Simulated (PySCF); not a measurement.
**Electron correlation in Br³⁰⁺ (bromine, charge +30)**

[He] 2s2 2p1, 2P determinant. Calculation: PySCF 2.14, in an even-tempered Gaussian basis (15 s from 8.7 bohr⁻², ratio 2.5; 9 p from 11 bohr⁻², ratio 2.5; 5 d from 46 bohr⁻², ratio 2.7; 4 f from 69 bohr⁻², ratio 2.7); the non-relativistic Hamiltonian (point nucleus). Frozen: nothing; 5 electrons correlated; the 10 highest virtual orbitals of each spin left out.

```json
{"level": "CCSD", "correlation energy (mhartree)": "-352.02"}
{"level": "(T)", "correlation energy (mhartree)": "-1.40"}
{"level": "CCSD(T)", "correlation energy (mhartree)": "-353.42"}
```

Diagnostics: T1 = 0.00061, D1 = 0.0014, largest double amplitude 0.122.

Is a single reference adequate?

Mostly. T1 lies below 0.03, but a double amplitude of this size points to a near-degeneracy that CCSD handles and MP2 describes poorly.

At this charge a non-relativistic calculation is a model, useful for the Z dependence of the correlation energy.
